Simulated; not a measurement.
All-electron atom: Am35+ in [Kr] 4d10 4f14 (the NIST ground configuration). Calculated with a radial shooting solver on a logarithmic mesh with Libxc functionals: Dirac Kohn-Sham, LB94 model potential, spin-unpolarised, spherical densities, finite nucleus; Fermi nuclear charge, rms radius 5.9048 fm.

Spin-orbit splittings of the eigenvalues, e(l+1/2) - e(l-1/2), with zeta = 2 splitting/(2l+1) and mean radii in bohr:

shell	occ.	splitting (eV)	zeta (eV)	<r> j=l-1/2	<r> j=l+1/2
2p	6	4532	3021	0.04320	0.05385
3p	6	1057	704.4	0.1308	0.1498
3d	10	211.5	84.58	0.1288	0.1344
4p	6	285.6	190.4	0.2979	0.3336
4d	10	53.10	21.24	0.3268	0.3370
4f	14	14.87	4.249	0.3172	0.3219

Cost: the calculation behind this took 0.09 s of wall time on one thread (processor not recorded).
